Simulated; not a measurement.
All-electron atom: Cf in [Rn] 5f10 7s2. Method: Dirac Kohn-Sham, PBEsol, spin-unpolarised, spherical densities, finite nucleus; open shells fill j = l - 1/2 first; Fermi nuclear charge, rms radius 5.84 fm (estimated from 0.836 A^(1/3) + 0.57 fm); computed with a radial shooting solver on a logarithmic mesh with Libxc functionals. Some entries of the table are withheld. Estimate them.

orbital  occ.  eigenvalue (eV)  <r^2> (bohr^2)
1s1/2       2        -135064.4       0.0002183
2s1/2       2        -25850.53        0.003179
2p1/2       2        -25019.81        0.002153
2p3/2       4        -19756.70        0.003310
3s1/2       2        -6654.040         0.02062
3p1/2       2        -6266.214             (1)
3p3/2       4        -5033.626             (2)
3d3/2       4        -4418.747         0.01816
3d5/2       6        -4178.178         0.01975
4s1/2       2        -1754.555         0.09434
4p1/2       2        -1574.686             (3)
4p3/2       4        -1243.110             (4)
4d3/2       4        -957.3686          0.1167
4d5/2       6        -897.8425          0.1247
4f5/2       6        -521.2566          0.1142
4f7/2       8        -504.9418          0.1180
5s1/2       2        -398.8724          0.3896
5p1/2       2        -325.3658          0.4166
5p3/2       4        -240.9481          0.5342
5d3/2       4        -133.0244          0.6533
5d5/2       6        -120.4867          0.7026
6s1/2       2         -55.7132           1.912
6p1/2       2         -34.1190           2.410
6p3/2       4         -21.2315           3.453
5f5/2       6          -4.7138           1.776
7s1/2       2          -4.0048           17.54
5f7/2       4          -3.1094           1.986
7p1/2       0          -1.3010           34.17
6d3/2       0          -1.0656           16.55
6d5/2       0          -0.6646           21.92

Answer. 
(1) 3p1/2 <r^2> (bohr^2): 0.01836
(2) 3p3/2 <r^2> (bohr^2): 0.02441
(3) 4p1/2 <r^2> (bohr^2): 0.09321
(4) 4p3/2 <r^2> (bohr^2): 0.1193

Timing: the calculation behind this took 0.3 s (wall time) on one thread of Arm Neoverse N1. The host was shared with other jobs.
